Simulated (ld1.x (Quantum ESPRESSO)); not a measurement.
## Pseudopotential generation for Sc: TM, PBE, scalar-relativistic.

- Element: Sc
- Generator: ld1.x (Quantum ESPRESSO) 7.5
- Type: norm-conserving Troullier–Martins (Kleinman–Bylander form)
- Functional: PBE
- Relativity: scalar-relativistic
- Frozen core: [Ar]
- Valence charge: 3
- Reference configuration: 3d1 4s2 4p0
- Partial waves: 4s (bound): rc 2.50 bohr; 3d (bound): rc 2.65 bohr; 4p (bound, empty): rc 3.75 bohr
- Local potential: the p channel
- Core correction: Bessel-smoothed model core inside 1.80 bohr

**Question.** Does the generator finish with these settings?

**Answer.** No. ld1.x (Quantum ESPRESSO) 7.5 stopped with "run_pseudo: Errors in PS-KS equation": the pseudo-atom solver did not find the valence states with the expected number of nodes, which is the usual sign of a ghost state.

Run time: the run behind this lasted 0.4 s of wall time on one thread (processor not recorded).
